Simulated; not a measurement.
All-electron atom: Tc+ in [Kr] 4d5 5s1 (the NIST ground configuration). All-electron calculation, Dirac Kohn-Sham, PBEsol, spin-unpolarised, spherical densities, point nucleus; open shells fill j = l - 1/2 first. Program: a radial shooting solver on a logarithmic mesh with Libxc functionals.

X-ray form factor f0, the Fourier transform of the density (f0(0) = 42):

| sin(theta)/lambda (1/angstrom) | f0 (electrons) |
|---|---|
| 0.05 | 41.240 |
| 0.1 | 39.265 |
| 0.15 | 36.692 |
| 0.2 | 34.008 |
| 0.25 | 31.459 |
| 0.3 | 29.134 |
| 0.4 | 25.247 |
| 0.5 | 22.289 |
| 0.6 | 20.008 |
| 0.8 | 16.462 |
| 1 | 13.461 |
| 1.25 | 10.360 |
| 1.5 | 8.176 |
| 2 | 5.960 |

Run time: the run behind this took 0.18 s of wall time on one thread (processor not recorded).
